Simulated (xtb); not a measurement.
Input for xtb:
```
$ xtb mol.xyz --gfn 1 --uhf 1 --alpb ch2cl2 --json

# file mol.xyz
9

C      1.23129600    -0.25669769    -0.09655273
C     -0.05799116     0.17393746     0.49940779
N     -1.20100732     0.14966202    -0.31016964
H      1.64723200     0.48863493    -0.78864494
H      1.96813276    -0.42204686     0.68733552
H      1.10338449    -1.18365188    -0.65721155
H     -0.05524989     0.94758192     1.24931036
H     -2.06668125     0.26362547     0.19896649
H     -1.22959588    -0.64521633    -0.93569883
```

**Question.** What does this run give for the total energy, dipole moment?

**Answer.** 
```
Property               Value
-------------  -------------
total energy   -10.605658 Ha
dipole moment         1.48 D
```
